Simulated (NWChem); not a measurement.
# BNH$_{6}$O$_{2}$; SMILES of its parts N.OBO

```xyz
10

B      0.0728    -0.1548    -0.5370
H      0.0480     0.0556    -1.7569
O      1.3379    -0.5433    -0.0109
H      1.2012    -1.3191     0.5403
O     -1.0369    -0.8749    -0.0012
H     -1.5861    -1.2239    -0.7047
N     -0.1067     1.4229     0.0977
H     -0.9285     1.9035    -0.2673
H      0.7260     1.9726    -0.1132
H     -0.1926     1.3471     1.1127
```
Atoms are numbered in this order, from 1.

Level: PBE0/def2-SVP (NWChem), optimised geometry, unscaled harmonic frequencies. 

```
frequency (cm⁻¹)  IR intensity (km/mol)
----------------  ---------------------
117                                18.8
125                                 8.2
246                                66.0
306                                38.0
377                                20.6
451                                13.6
535                               117.7
760                                19.9
790                                89.3
920                                82.5
979                                94.0
1053                               45.5
1114                              139.8
1186                              161.5
1239                              179.1
1306                              311.1
1604                               22.5
1609                               21.8
2395                              340.8
3487                                6.3
3624                               39.0
3641                               41.9
3923                               52.8
3966                               58.2
```

```yaml
zero_point_energy: 51.1 kcal/mol
thermal correction to the enthalpy at 298.15 K (with zero-point energy): 55.6 kcal/mol
heat capacity Cv: 20.8 cal/(mol K)
entropy at 298.15 K and 1 atm (symmetry number 1): 75.5 cal/(mol K)
dipole_moment: 4.02 D
```

Rigid rotor and harmonic oscillator.
